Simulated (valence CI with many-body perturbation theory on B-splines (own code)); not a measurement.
## Cf⁹³⁺: electric-dipole lines

Calculated by relativistic CI+MBPT: three valence electrons over a frozen Dirac-Fock core [He], radial functions for each j: 11 s, 11 p, 9 d, 7 f, 5 g, 2 h, 1 i, with the one-electron correlation potential Σ1 (screened to all orders), the two-electron term Σ2, the three-electron term Σ3, Breit, model QED; selected single and double excitations, second order for the rest (own B-spline code, finite nucleus).

No measured spectrum was set against this ion. As an estimate, large intervals hold to a few tenths of a per cent, small ones and those within an open d or f shell to about a per cent.

Lines 1 to 50 of 238 in falling wavelength, among levels below 29703 eV, chosen from the strongest by gf and those to the six lowest levels. Wavelengths and rates use the calculated energies. Electric multipoles are in the length gauge, E1 and E2 with the static RPA response of the core. Weak lines are less certain than strong ones. Lines between different terms over intervals too small for the method are left out, as are lines whose strength nearly cancels. The highest levels of a list are the least certain.

Levels are named by their leading jj configuration (3d3/2^4 stands for four electrons in 3d with j = 3/2), which in mixed levels can hold well under half, so a name can repeat and another be missing. Letters in brackets count levels of one name in rising energy.

```csv
λ vac (nm),Upper,Lower,A (s⁻¹),S (a.u.) with core polarisation,S without
6.314,(2s^2 4d5/2) J=5/2,(2s^2 4p3/2) J=3/2,1.45e+11,1.08e-01,1.08e-01
3.415,(2s 2p1/2 2p3/2) J=5/2,(2s^2 2p3/2) J=3/2,1.54e+10,1.81e-03,1.81e-03
2.689,(2s 2p3/2 3d5/2) J=7/2 [a],(2s 2p3/2 3p3/2) J=5/2 [a],3.55e+11,2.73e-02,2.73e-02
2.687,(2s 2p1/2 3d5/2) J=7/2,(2s 2p1/2 3p3/2) J=5/2,4.20e+11,3.22e-02,3.22e-02
2.679,(2s 2p3/2 3d5/2) J=9/2,(2s 2p3/2 3p3/2) J=7/2,4.49e+11,4.26e-02,4.26e-02
2.641,(2s^2 3d5/2) J=5/2,(2s^2 3p3/2) J=3/2,4.89e+11,2.67e-02,2.67e-02
2.588,(2s 2p3/2 3d5/2) J=7/2 [b],(2s 2p3/2 3p3/2) J=5/2 [b],4.52e+11,3.09e-02,3.09e-02
2.138,(2p1/2^2 2p3/2) J=3/2,(2s 2p1/2 2p3/2) J=5/2,1.44e+11,2.77e-03,2.78e-03
1.764,(2s 2p1/2 4d3/2) J=3/2 [b],(2s 2p1/2 4p1/2) J=1/2 [b],2.08e+12,2.25e-02,2.25e-02
1.743,(2s 2p1/2 4d3/2) J=1/2,(2s 2p1/2 4p1/2) J=1/2 [b],4.75e+12,2.48e-02,2.48e-02
1.727,(2s^2 4d3/2) J=3/2,(2s^2 4p1/2) J=1/2,5.72e+12,5.81e-02,5.81e-02
1.723,(2s 2p1/2 4d3/2) J=3/2 [a],(2s 2p1/2 4p1/2) J=1/2 [a],5.62e+12,5.67e-02,5.67e-02
1.721,(2s 2p1/2 4d3/2) J=5/2,(2s 2p1/2 4p1/2) J=3/2,5.69e+12,8.59e-02,8.59e-02
1.715,(2s 2p1/2 4d3/2) J=3/2 [b],(2s 2p1/2 4p1/2) J=3/2,1.81e+12,1.81e-02,1.81e-02
1.694,(2s 2p1/2 4p3/2) J=3/2 [b],(2s 2p1/2 4s) J=1/2 [b],3.85e+12,3.70e-02,3.70e-02
1.690,(2s 2p1/2 4p3/2) J=1/2,(2s 2p1/2 4s) J=1/2 [b],6.13e+12,2.92e-02,2.92e-02
1.673,(2s 2p1/2 4p3/2) J=3/2 [a],(2s 2p1/2 4s) J=1/2 [a],7.05e+12,6.51e-02,6.51e-02
1.670,(2s^2 4p3/2) J=3/2,(2s^2 4s) J=1/2,7.21e+12,6.63e-02,6.63e-02
1.667,(2s 2p1/2 4p3/2) J=5/2,(2s 2p1/2 4s) J=3/2,7.22e+12,9.91e-02,9.91e-02
1.665,(2s 2p1/2 4p3/2) J=3/2 [b],(2s 2p1/2 4s) J=3/2,3.27e+12,2.98e-02,2.98e-02
0.7384,(2p1/2 2p3/2 3d3/2) J=5/2 [b],(2p1/2 2p3/2 3p1/2) J=3/2 [b],1.06e+13,1.26e-02,1.26e-02
0.7364,(2s 2p1/2 3d3/2) J=3/2 [b],(2s 2p1/2 3p1/2) J=1/2 [b],9.95e+12,7.85e-03,7.85e-03
0.7349,(2p1/2 2p3/2 3d3/2) J=3/2 [b],(2p1/2 2p3/2 3p1/2) J=3/2 [b],1.06e+13,8.27e-03,8.27e-03
0.7194,(2s 2p3/2 3d3/2) J=5/2 [a],(2s 2p3/2 3p1/2) J=3/2 [a],8.56e+12,9.43e-03,9.43e-03
0.7181,(2s 2p3/2 3d3/2) J=5/2 [a],(2s 2p3/2 3p1/2) J=5/2,9.83e+12,1.08e-02,1.08e-02
0.7168,(2s 2p3/2 3d3/2) J=5/2 [b],(2s 2p3/2 3p1/2) J=3/2 [b],1.83e+13,1.99e-02,1.99e-02
0.7168,(2s 2p3/2 3d3/2) J=3/2 [b],(2s 2p3/2 3p1/2) J=1/2,9.99e+12,7.26e-03,7.26e-03
0.7151,(2s 2p3/2 3d3/2) J=3/2 [a],(2s 2p3/2 3p1/2) J=3/2 [a],1.49e+13,1.08e-02,1.08e-02
0.7151,(2s^2 3d3/2) J=3/2,(2s^2 3p1/2) J=1/2,1.81e+13,1.30e-02,1.30e-02
0.7142,(2p1/2^2 3d3/2) J=3/2,(2p1/2^2 3p1/2) J=1/2,1.88e+13,1.35e-02,1.35e-02
0.7140,(2s 2p3/2 3d3/2) J=7/2,(2s 2p3/2 3p1/2) J=5/2,1.85e+13,2.65e-02,2.65e-02
0.7121,(2p1/2 2p3/2 3d3/2) J=5/2 [a],(2p1/2 2p3/2 3p1/2) J=3/2 [a],1.45e+13,1.55e-02,1.55e-02
0.7116,(2p1/2 2p3/2 3p3/2) J=3/2 [a],(2p1/2 2p3/2 3s) J=3/2 [b],1.38e+13,9.83e-03,9.83e-03
0.7115,(2s 2p1/2 3d3/2) J=3/2 [a],(2s 2p1/2 3p1/2) J=1/2 [a],1.79e+13,1.28e-02,1.28e-02
0.7100,(2p1/2 2p3/2 3d3/2) J=7/2,(2p1/2 2p3/2 3p1/2) J=5/2,1.88e+13,2.66e-02,2.66e-02
0.7097,(2s 2p1/2 3d3/2) J=5/2,(2s 2p1/2 3p1/2) J=3/2,1.88e+13,1.99e-02,1.99e-02
0.7091,(2p1/2 2p3/2 3d3/2) J=3/2 [a],(2p1/2 2p3/2 3p1/2) J=1/2,1.05e+13,7.41e-03,7.41e-03
0.7074,(2s 2p1/2 3p3/2) J=3/2 [b],(2s 2p1/2 3s) J=1/2 [b],1.45e+13,1.02e-02,1.02e-02
0.7073,(2s 2p3/2 3p3/2) J=3/2 [a],(2s 2p3/2 3s) J=3/2 [a],2.17e+13,1.51e-02,1.51e-02
0.7057,(2p1/2 2p3/2 3p3/2) J=7/2,(2p1/2 2p3/2 3s) J=5/2,2.64e+13,3.66e-02,3.66e-02
0.7057,(2s 2p1/2 3p3/2) J=1/2,(2s 2p1/2 3s) J=1/2 [b],2.22e+13,7.69e-03,7.69e-03
0.7036,(2p1/2 2p3/2 3p3/2) J=5/2 [a],(2p1/2 2p3/2 3s) J=3/2 [a],2.72e+13,2.80e-02,2.80e-02
0.7029,(2p1/2^2 3p3/2) J=3/2,(2p1/2^2 3s) J=1/2,1.56e+13,1.07e-02,1.07e-02
0.7026,(2s 2p3/2 3p3/2) J=5/2 [b],(2s 2p3/2 3s) J=3/2 [b],2.60e+13,2.67e-02,2.67e-02
0.6968,(2s 2p3/2 3p3/2) J=7/2,(2s 2p3/2 3s) J=5/2,2.89e+13,3.86e-02,3.86e-02
0.6964,(2s 2p3/2 3p3/2) J=5/2 [a],(2s 2p3/2 3s) J=3/2 [a],1.21e+13,1.21e-02,1.21e-02
0.6930,(2s 2p3/2 3p3/2) J=1/2 [a],(2s 2p3/2 3s) J=3/2 [a],2.42e+13,7.97e-03,7.97e-03
0.6914,(2s 2p3/2 3p3/2) J=3/2 [b],(2s 2p3/2 3s) J=3/2 [b],1.33e+13,8.70e-03,8.70e-03
0.6903,(2s 2p1/2 3p3/2) J=3/2 [a],(2s 2p1/2 3s) J=1/2 [a],2.72e+13,1.77e-02,1.77e-02
0.6898,(2s^2 3p3/2) J=3/2,(2s^2 3s) J=1/2,2.98e+13,1.93e-02,1.93e-02
```

Run time: the calculation behind this took 2.3 min on one thread of Arm Neoverse V1. The host was shared, so the time is rough.
